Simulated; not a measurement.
H2NS, SMILES `[NH+]S` (charge 1, multiplicity 3).

Cartesian coordinates (Å):
```xyz
4

N     -0.6825     0.1308     0.2832
S      0.7095     0.6287    -0.2606
H     -1.4753    -0.3167    -0.1953
H      1.4484    -0.4427     0.1727
```
Charge +1, spin multiplicity 3.

Problem. Give the CASSCF energy and the corrected energy for frozen-core fic-MRCISD+Q@CASSCF(2e,2o)/cc-pVTZ // PBE0-D3(BJ)/def2-TZVP.

Solution. 
```
Quantity                        Value
-----------------------  ------------
natural occupations        1.00, 1.00
CASSCF energy            -452.7913 Ha
corrected energy         -453.1669 Ha
weight of the reference         0.893
```
A triplet with two electrons in two orbitals is a single configuration, so the occupations are fixed by the spin and the CASSCF energy equals the ROHF energy.
